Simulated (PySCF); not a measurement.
**Structure elucidation problem**

Molecular formula: C₄H₇N₃. Simulated spectra:

1H NMR (300 MHz, computed): δ 7.49 (s, 1H), 4.18 (s, 3H), 2.46 (s, 3H).

13C{1H} NMR (computed): δ 147.3 (C), 139.0 (CH), 41.3 (CH3), 12.8 (CH3).

- J couplings at B3LYP/pcJ-1 (spin–dipole term only in couplings to heteroatoms)
- PBE0/pcSseg-1 with gauge-including orbitals
- geometry: GFN2-xTB
- run in PySCF 2.14.0 with density-fitted response routines
- one computed conformer, isolated molecule, one averaged value for each set of equivalent atoms, non-relativistic

References, each an isolated molecule treated in the same way: TMS for 1H (31.72 ppm), 13C (186.93 ppm).

Question: Which candidate is it?
A. CCn1nccn1
B. Cc1cnn(C)n1
C. Cc1cn(C)nn1

Answer: B. 

1. Rings plus π bonds: 3 (1 ring in the answer).
2. 4 carbon signals for 4 carbons: no two carbons are equivalent.
3. Carbon types of the structure: 1 × C, 1 × CH, 2 × CH3, which accounts for all hydrogens.
4. δC 147.3: substituted aromatic carbon next to a ring nitrogen.
5. δC 139.0: aromatic CH next to a ring nitrogen.
6. δC 41.3: methyl carbon bonded to N; the inductive effect lowers its shielding.
7. δH 7.49: hydrogen on an aromatic CH next to a ring nitrogen; it sits in the deshielding region of the aromatic ring current.
8. δH 2.46: hydrogen on a methyl carbon on an aromatic ring; benzylic-type position, deshielded by the ring.

The others: CCn1nccn1 would give 3 carbon signals, not 4; Cc1cn(C)nn1 has carbons computed at 149.3, 126.9, 36.1, 13.5.

Shifts are as computed. Against solution values, carbons near 30 ppm lie about +3 ppm off and those near 130 ppm about +5 ppm. Of 1211 compounds with measured shifts, 218 miss one by over three times the rms of a fit or turn the order of signals round; such compounds aren't used in these exercises.

Wall-clock times with 14 atoms in the input: PBE0/pcSseg-1 NMR shielding (3 runs), 25 to 47 s each; B3LYP/pcJ-1 indirect spin-spin coupling, 2.2 min. They ran on one thread of Intel Xeon Platinum 8488C (where recorded). The times give a sense of scale, and aren't a controlled comparison. Some hosts were shared, so the times are rough.
